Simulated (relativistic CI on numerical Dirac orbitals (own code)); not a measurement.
Level scheme of Pu70+

Calculated at this level of theory: Dirac-Coulomb-Breit CI, orbitals from a KLI potential per configuration, model QED (radiative potential, 1s self-energy scaled to tabulated hydrogen-like ionisation energies), unscaled Slater integrals (own radial code, finite nucleus).

Configurations in the expansion (outside the closed core [Ne]): 3s²3p⁶3d⁶, 3s²3p⁵3d⁷, 3s²3p⁴3d⁸, 3s3p⁶3d⁷, 3p⁶3d⁸, 3s3p⁵3d⁸, 3s²3p⁶3d⁵4s, 3s²3p⁶3d⁵4p, 3s²3p⁴3d⁷4s, 3s²3p⁶3d⁵4d, 3s²3p⁴3d⁷4p, 3s²3p⁵3d⁶4s, 3s²3p⁶3d⁵4f, 3s²3p⁴3d⁷4d, 3s²3p⁵3d⁶4p, 3s3p⁵3d⁷4s, 3s²3p⁶3d⁴4s², 3s²3p⁵3d⁶4d, 3s3p⁶3d⁶4s, 3s²3p⁶3d⁵5s, 3p⁶3d⁷4s, 3s²3p⁵3d⁵4s², 3p⁶3d⁷4d, 3s3p⁶3d⁵4s². Levels of other configurations are missing.

The lowest level is 3s²3p⁶3d⁶ ³F4, with 43 % of that term; Hund's rules for 3s²3p⁶3d⁶ give ⁵D with J = 4, of which the calculation keeps J, while another term leads.

```
No.  Configuration  Term  J   E (eV)    %  Landé g           jj configuration (%)
  1      3s²3p⁶3d⁶    ³F  4    0.000   43    1.200                   3d5/2^2 (99)
  2      3s²3p⁶3d⁶    ³P  2   11.828   36    1.215                   3d5/2^2 (99)
  3      3s²3p⁶3d⁶    ³P  0   39.990   59                            3d5/2^2 (98)
  4      3s²3p⁶3d⁶    ⁵D  4  209.181   47    1.175           3d3/2^3 3d5/2^3 (99)
  5      3s²3p⁶3d⁶    ⁵D  3  209.248   53    1.292           3d3/2^3 3d5/2^3 (99)
  6      3s²3p⁶3d⁶    ⁵D  1  216.474   40    1.201           3d3/2^3 3d5/2^3 (99)
  7      3s²3p⁶3d⁶    ³H  6  218.536   63    1.085          3d3/2^3 3d5/2^3 (100)
  8      3s²3p⁶3d⁶    ³G  5  219.284   63    1.118          3d3/2^3 3d5/2^3 (100)
  9      3s²3p⁶3d⁶    ³F  2  230.329   46    0.999           3d3/2^3 3d5/2^3 (99)
 10      3s²3p⁶3d⁶    ³D  3  232.351   35    1.063          3d3/2^3 3d5/2^3 (100)
 11      3s²3p⁶3d⁶    ³P  0  243.961   54                    3d3/2^3 3d5/2^3 (98)
 12      3s²3p⁶3d⁶    ¹G  4  252.082   50    1.043           3d3/2^3 3d5/2^3 (99)
 13      3s²3p⁶3d⁶    ³P  1  254.586   74    1.273           3d3/2^3 3d5/2^3 (99)
 14      3s²3p⁶3d⁶    ³F  3  254.960   59    1.046          3d3/2^3 3d5/2^3 (100)
 15      3s²3p⁶3d⁶    ¹D  2  255.241   30    1.106           3d3/2^3 3d5/2^3 (98)
 16      3s²3p⁶3d⁶    ⁵D  2  424.843   66    1.403           3d3/2^2 3d5/2^4 (99)
 17      3s²3p⁶3d⁶    ⁵D  0  428.320   67                    3d3/2^2 3d5/2^4 (99)
 18      3s²3p⁶3d⁶    ³H  4  431.262   42    1.097          3d3/2^2 3d5/2^4 (100)
 19      3s²3p⁶3d⁶    ⁵D  3  435.785   38    1.194           3d3/2^2 3d5/2^4 (99)
 20      3s²3p⁶3d⁶    ³H  5  436.772   63    1.075          3d3/2^2 3d5/2^4 (100)
 21      3s²3p⁶3d⁶    ¹I  6  440.048   63    1.041          3d3/2^2 3d5/2^4 (100)
 22      3s²3p⁶3d⁶    ³F  3  447.658   42    0.979          3d3/2^2 3d5/2^4 (100)
 23      3s²3p⁶3d⁶    ³D  1  449.544   51    0.966           3d3/2^2 3d5/2^4 (99)
 24      3s²3p⁶3d⁶    ¹G  4  451.201   48    1.026           3d3/2^2 3d5/2^4 (99)
 25      3s²3p⁶3d⁶    ³F  2  454.242   35    1.040           3d3/2^2 3d5/2^4 (99)
 26      3s²3p⁶3d⁶    ³F  2  471.189   63    0.894           3d3/2^2 3d5/2^4 (99)
 27      3s²3p⁶3d⁶    ³F  4  478.020   62    1.145          3d3/2^2 3d5/2^4 (100)
 28      3s²3p⁶3d⁶    ¹D  2  501.236   71    1.031           3d3/2^2 3d5/2^4 (99)
 29      3s²3p⁶3d⁶    ¹S  0  527.318   76                    3d3/2^2 3d5/2^4 (99)
 30      3s²3p⁶3d⁶    ³P  1  649.202   56    1.482            3d3/2 3d5/2^5 (100)
 31      3s²3p⁵3d⁷   ⁵G°  6  655.736   57    1.232           3p3/2^3 3d5/2^3 (99)
 32      3s²3p⁶3d⁶    ¹G  4  664.269   33    1.022            3d3/2 3d5/2^5 (100)
 33      3s²3p⁵3d⁷   ³G°  5  670.057   46    1.209          3p3/2^3 3d5/2^3 (100)
 34      3s²3p⁵3d⁷   ³P°  0  671.667   60                    3p3/2^3 3d5/2^3 (99)
 35      3s²3p⁵3d⁷   ³D°  3  673.198   51    1.223           3p3/2^3 3d5/2^3 (99)
 36      3s²3p⁶3d⁶    ³P  2  673.216   26    1.152             3d3/2 3d5/2^5 (99)
 37      3s²3p⁶3d⁶    ³F  3  676.612   35    1.055             3d3/2 3d5/2^5 (99)
 38      3s²3p⁵3d⁷   ³P°  2  692.673   34    1.241           3p3/2^3 3d5/2^3 (99)
 39      3s²3p⁵3d⁷   ³F°  4  693.344   55    1.244           3p3/2^3 3d5/2^3 (99)
 40      3s²3p⁵3d⁷   ³P°  2  710.049   34    1.207           3p3/2^3 3d5/2^3 (99)
 41      3s²3p⁵3d⁷   ³F°  4  717.999   42    1.192           3p3/2^3 3d5/2^3 (99)
 42      3s²3p⁵3d⁷   ³D°  3  719.809   50    1.202           3p3/2^3 3d5/2^3 (99)
 43      3s²3p⁵3d⁷   ³D°  3  735.633   40    1.240           3p3/2^3 3d5/2^3 (99)
 44      3s²3p⁵3d⁷   ¹P°  1  737.309   30    1.198           3p3/2^3 3d5/2^3 (99)
 45      3s²3p⁵3d⁷   ³P°  1  754.820   34    1.152           3p3/2^3 3d5/2^3 (97)
 46      3s²3p⁵3d⁷   ⁵G°  5  873.983   59    1.222   3p3/2^3 3d3/2^3 3d5/2^4 (99)
 47      3s²3p⁵3d⁷   ³H°  6  879.654   37    1.162   3p3/2^3 3d3/2^3 3d5/2^4 (99)
 48      3s²3p⁶3d⁶    ³P  0  882.295   62                           3d5/2^6 (100)
 49      3s²3p⁵3d⁷   ⁵F°  4  886.860   30    1.209   3p3/2^3 3d3/2^3 3d5/2^4 (99)
 50      3s²3p⁵3d⁷   ⁵D°  3  893.140   21    1.147  3p3/2^3 3d3/2^3 3d5/2^4 (100)
 51      3s²3p⁵3d⁷   ³D°  2  893.285   38    1.264  3p3/2^3 3d3/2^3 3d5/2^4 (100)
 52      3s²3p⁵3d⁷   ⁵D°  4  897.458   44    1.256   3p3/2^3 3d3/2^3 3d5/2^4 (99)
 53      3s²3p⁵3d⁷   ³P°  1  898.334   57    1.515  3p3/2^3 3d3/2^3 3d5/2^4 (100)
 54      3s²3p⁵3d⁷   ³I°  7  898.634  100    1.122  3p3/2^3 3d3/2^3 3d5/2^4 (100)
 55      3s²3p⁵3d⁷   ⁵S°  2  905.377   25    1.285  3p3/2^3 3d3/2^3 3d5/2^4 (100)
 56      3s²3p⁵3d⁷   ³F°  4  908.508   32    1.168   3p3/2^3 3d3/2^3 3d5/2^4 (99)
 57      3s²3p⁵3d⁷   ³H°  5  909.840   41    1.123   3p3/2^3 3d3/2^3 3d5/2^4 (99)
 58      3s²3p⁵3d⁷   ³D°  3  913.250   24    1.340   3p3/2^3 3d3/2^3 3d5/2^4 (99)
 59      3s²3p⁵3d⁷   ³D°  3  914.624   38    1.107   3p3/2^3 3d3/2^3 3d5/2^4 (99)
 60      3s²3p⁵3d⁷   ³G°  5  916.024   51    1.100   3p3/2^3 3d3/2^3 3d5/2^4 (99)
 61      3s²3p⁵3d⁷   ¹G°  4  917.413   44    1.071   3p3/2^3 3d3/2^3 3d5/2^4 (99)
 62      3s²3p⁵3d⁷   ³H°  6  919.304   62    1.096   3p3/2^3 3d3/2^3 3d5/2^4 (99)
 63      3s²3p⁵3d⁷   ³F°  2  926.339   40    0.969   3p3/2^3 3d3/2^3 3d5/2^4 (99)
 64      3s²3p⁵3d⁷   ³D°  1  928.617   52    0.749   3p3/2^3 3d3/2^3 3d5/2^4 (98)
 65      3s²3p⁵3d⁷   ³D°  2  939.744   46    1.068   3p3/2^3 3d3/2^3 3d5/2^4 (99)
 66      3s²3p⁵3d⁷   ³P°  0  942.482   57            3p3/2^3 3d3/2^3 3d5/2^4 (98)
 67      3s²3p⁵3d⁷   ³G°  3  944.361   28    1.107   3p3/2^3 3d3/2^3 3d5/2^4 (98)
 68      3s²3p⁵3d⁷   ⁵D°  2  946.101   23    1.313   3p3/2^3 3d3/2^3 3d5/2^4 (98)
 69      3s²3p⁵3d⁷   ³F°  3  948.183   39    1.126   3p3/2^3 3d3/2^3 3d5/2^4 (98)
 70      3s²3p⁵3d⁷   ³G°  5  951.836   43    1.082   3p3/2^3 3d3/2^3 3d5/2^4 (99)
```

Energies count from the lowest computed level; ° marks odd parity. Filled j subshells are mostly left out of the jj labels.

The mean weight of the leading LS term, summed over parents, in these 70 levels is 47 %, and that of the leading jj configuration (from the same eigenvectors) 99 %, so the LS labels are nominal.

At this charge energies of transitions that change n are usually good to better than 1 %, and those within a shell (Δn = 0) to a few per cent.

LS names give the leading component of a level, which can be under half, so a name can repeat, a term be missing and a line seem to break the LS rules.

Run time: the calculation behind this took 11 s on one thread (processor not recorded).
